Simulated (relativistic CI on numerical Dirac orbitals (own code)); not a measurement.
## Line list: Electric-dipole lines, Rg8+

Computed by Dirac-Coulomb-Breit CI, separate exchange-only KLI orbitals for each configuration, a model potential for QED, unscaled Slater integrals (own radial code, finite nucleus).

Configurations in the expansion (outside the closed core [Xe] 4f14 5d10 5f14 6s2): 6p6 6d3, 6p6 6d2 7s, 6p6 6d2 6f, 6p6 6d2 7p, 6p6 6d 7s 7p, 6p5 6d4, 6p6 6d 6f 7s, 6p6 6d2 6g, 6p6 6d2 7d, 6p6 6d2 8s, 6p6 6d 7s2, 6p6 6f 7s2, 6p6 7s2 7p, 6p6 6g 7s2, 6p6 7s2 7d, 6p6 6d 6f2, 6p6 6f2 7s, 6p6 6f3, 6p6 6f2 7p, 6p6 6f2 6g, 6p6 6f2 7d, 6p6 6d 7p2, 6p6 7s 7p2, 6p6 6f 7p2, 6p6 7p3, 6p6 6g 7p2, 6p6 7p2 7d, 6p6 6d 5g 7s, 6p6 5g 7s2, 6p6 5g 6f 7s, 6p6 5g 7s 7p, 6p6 5g 6g 7s, 6p6 5g 7s 7d, 6p6 6d 6f 7p, 6p6 6f 7s 7p, 6p6 6f 6g 7p, 6p6 6f 7p 7d. Double excitations out of closed p, d and f shells are left out; levels of such configurations are missing from the list, as are those of other unlisted configurations, and high levels can miss mixing partners. These lack a partner that the ground configuration has and come out too high: 6p6 6d2 8s.

| λ vac (Å) | Lower | Upper | A (s⁻¹) | log gf | S velocity/length |
| --- | --- | --- | --- | --- | --- |
| 250.15 | 6p6 6d3 2G_9/2 [6] | 6p6 6d2 6f 2H°_11/2 [164] | 1.52e+10 | 0.23 | 0.91 |
| 259.80 | 6p6 6d3 4F_3/2 [1] | 6p6 6d2 6f 4F°_3/2 [95] | 1.84e+10 | -0.13 | 1.07 |
| 260.23 | 6p6 6d3 4F_9/2 [9] | 6p6 6d2 6f 4G°_11/2 [182] | 3.06e+10 | 0.57 | 0.84 |
| 261.37 | 6p6 6d3 2G_9/2 [6] | 6p6 6d2 6f 4G°_11/2 [128] | 1.54e+10 | 0.28 | 0.90 |
| 261.69 | 6p6 6d3 4F_3/2 [1] | 6p6 6d2 6f 4G°_5/2 [92] | 2.07e+10 | 0.11 | 0.96 |
| 262.35 | 6p6 6d3 4F_7/2 [8] | 6p6 6d2 6f 2H°_9/2 [173] | 2.21e+10 | 0.36 | 0.79 |
| 262.52 | 6p6 6d3 4F_5/2 [2] | 6p6 6d2 6f 4G°_7/2 [108] | 1.13e+10 | -0.03 | 0.91 |
| 263.73 | 6p6 6d3 4F_7/2 [4] | 6p6 6d2 6f 4G°_9/2 [119] | 2.00e+10 | 0.32 | 0.90 |
| 268.22 | 6p6 6d3 4F_9/2 [9] | 6p6 6d2 6f 2H°_11/2 [164] | 1.57e+10 | 0.31 | 0.76 |
| 279.13 | 6p6 6d3 4F_5/2 [2] | 6p6 6d2 6f 4H°_7/2 [93] | 1.70e+10 | 0.20 | 0.84 |
| 281.17 | 6p6 6d3 4F_9/2 [9] | 6p6 6d2 6f 4G°_11/2 [128] | 1.06e+10 | 0.18 | 0.85 |
| 283.59 | 6p6 6d3 4F_7/2 [4] | 6p6 6d2 6f 4H°_9/2 [97] | 1.19e+10 | 0.16 | 0.84 |
| 285.69 | 6p6 6d3 2G_9/2 [6] | 6p6 6d2 6f 4I°_11/2 [96] | 1.10e+10 | 0.21 | 0.84 |
| 357.69 | 6p6 6d3 4F_9/2 [9] | 6p6 6d2 7p 4D°_7/2 [66] | 1.50e+10 | 0.36 | 0.82 |
| 361.15 | 6p6 6d3 2G_9/2 [17] | 6p6 6d2 7p 2G°_9/2 [81] | 1.32e+10 | 0.41 | 0.80 |
| 361.28 | 6p6 6d3 4F_7/2 [8] | 6p6 6d2 7p 4D°_5/2 [61] | 1.24e+10 | 0.16 | 0.81 |
| 363.71 | 6p6 6d3 2H_11/2 [12] | 6p6 6d2 7p 2G°_9/2 [72] | 1.94e+10 | 0.59 | 0.83 |
| 368.05 | 6p6 6d3 4F_7/2 [4] | 6p6 6d2 7p 2F°_5/2 [54] | 1.12e+10 | 0.13 | 0.80 |
| 368.79 | 6p6 6d3 2G_9/2 [6] | 6p6 6d2 7p 2G°_7/2 [56] | 1.41e+10 | 0.36 | 0.81 |
| 437.38 | 6p6 6d3 4F_7/2 [4] | 6p6 6d2 7p 2F°_7/2 [46] | 4.40e+09 | 0.00 | 0.61 |
| 443.50 | 6p6 6d2 7p 4G°_5/2 [35] | 6p6 6d2 7d 4H_7/2 [161] | 2.19e+10 | 0.71 | 0.90 |
| 445.02 | 6p6 6d3 4F_7/2 [4] | 6p6 6d2 7p 2F°_5/2 [45] | 6.54e+09 | 0.07 | 0.68 |
| 451.46 | 6p6 6d3 2G_9/2 [6] | 6p6 6d2 7p 2H°_9/2 [44] | 5.89e+09 | 0.26 | 0.61 |
| 453.28 | 6p6 6d3 4F_3/2 [1] | 6p6 6d2 7p 2D°_3/2 [37] | 1.08e+10 | 0.13 | 0.63 |
| 518.04 | 6p6 6d2 7s 4F_7/2 [23] | 6p6 6d2 7p 4G°_9/2 [60] | 1.23e+10 | 0.69 | 0.86 |
| 518.17 | 6p6 6d2 7s 4F_9/2 [26] | 6p6 6d2 7p 4G°_11/2 [71] | 1.28e+10 | 0.79 | 0.84 |
| 518.35 | 6p6 6d2 7s 2G_9/2 [31] | 6p6 6d2 7p 2H°_11/2 [83] | 1.25e+10 | 0.78 | 0.81 |
| 526.60 | 6p6 6d2 7s 2D_5/2 [32] | 6p6 6d2 7p 4D°_7/2 [85] | 1.15e+10 | 0.58 | 0.88 |
| 527.42 | 6p6 6d2 7s 4F_5/2 [20] | 6p6 6d2 7p 2G°_7/2 [56] | 1.01e+10 | 0.53 | 0.89 |
| 698.23 | 6p6 6d2 7p 2G°_7/2 [56] | 6p6 6d2 7d 4H_9/2 [193] | 1.05e+10 | 0.89 | 0.82 |

Terms are leading LS components. Brackets give the number of a level in order of energy, since labels repeat. The list gives strong lines, with weight on those to low levels, among the lowest 200 of 1858 levels, so that lines to higher ones, which can be the strongest, are missing. Levels whose partners in the same complex of configurations lie outside the list can be far off, and so can their lines. Rates are taken at the computed energies, electric ones in the length gauge. A velocity-to-length ratio far from 1 marks an uncertain rate.

At this charge configurations can still be misplaced by up to about 7 % of their energy. Terms inside the open d or f shell come out 10 to 20 % too wide with unscaled integrals. Levels and lines within the n = 5 or 6 shells can be off by up to 10 % or somewhat more, and those that change n by about 2 %, since core polarisation is missing.

LS names give the leading component of a level, which can be under half, so a name can repeat, a term be missing and a line seem to break the LS rules.

The run behind this needed 4.4 s on one thread of Intel Xeon 6975P-C (Granite Rapids). The host was shared with other jobs.
